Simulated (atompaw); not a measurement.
## Pseudopotential generation for Rh (Z = 45): PAW (atompaw), PBE, scalar-relativistic.

rhodium (Rh), PAW, made with atompaw 4.2.0.5 (PBE, scalar-relativistic). Core [Kr], reference 4d8 5s0 5p0 (charge +1). Waves: 5s (bound, empty); 5s channel at -0.5 Ry; 5p (bound, empty); 5p channel at 3.15 Ry; 4d (bound); 4d channel at -0.15 Ry. Local part: troulliermartins scheme with l = 3 at 0 Ry, radius 2.25 bohr. Core correction: smooth core density matched at 2.35 bohr. Augmentation charge: sinc compensation charge, radius 2.05 bohr; PAW radius 2.60 bohr; waves and projectors: bloechl.

All-electron outer shells of the reference configuration (PBE, scalar-relativistic, ld1.x):

```
shell  level (eV)  outermost node (bohr)  outermost maximum (bohr)
   4p      -58.15                   0.47                      0.94
   4d      -13.58                   0.46                      1.14
   5s      -10.78                   1.19                      2.51
   5p       -6.19                   1.34                      3.22
```

Does the generator finish with these settings?

No. atompaw 4.2.0.5 stopped with "atompaw: The overlap operator has at least one negative eigenvalue!": the overlap operator built from these waves and projectors is not positive definite.

The atompaw run behind this lasted 7.2 s of wall time on one thread (processor not recorded).
